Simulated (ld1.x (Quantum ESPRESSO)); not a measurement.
**Pseudopotential generation for Os: RRKJ, PBE, fully relativistic.**

```
Element                 : Os (Z = 76)
Generator               : ld1.x (Quantum ESPRESSO) 7.5
Type                    : norm-conserving RRKJ (Kleinman–Bylander form)
Functional              : PBE
Relativity              : fully relativistic
Frozen core             : [Xe] 4f14
Valence charge          : 8
Reference configuration : 5d6 6s1.5 6p0 (charge +0.5)
Partial waves           : 6s (bound): rc 2.00 bohr; 5d (bound): rc 1.55 bohr; 6p (bound, empty): rc 3.65 bohr
Local potential         : the p channel
Core correction         : a·sin(br)/r model core inside 1.15 bohr
```

Open shells are filled in proportion to 2j + 1 (rel_dist='average').

All-electron outer shells of the reference configuration (PBE, scalar-relativistic, ld1.x):

```
shell  level (eV)  outermost node (bohr)  outermost maximum (bohr)
   5p      -54.73                   0.55                      1.03
   5d      -10.07                   0.60                      1.36
   6s       -9.55                   1.20                      2.45
   6p       -4.05                   1.43                      3.30
```

Task: Does this generation succeed?

Result: No. ld1.x (Quantum ESPRESSO) 7.5 stopped with "compute_chi: n is too large": the Bessel-function wave could not be built (negative determinant in compute_phi), and the routine for χ then failed on it.

Time and hardware: the calculation behind this lasted 0.23 s of wall time on one thread (processor not recorded).
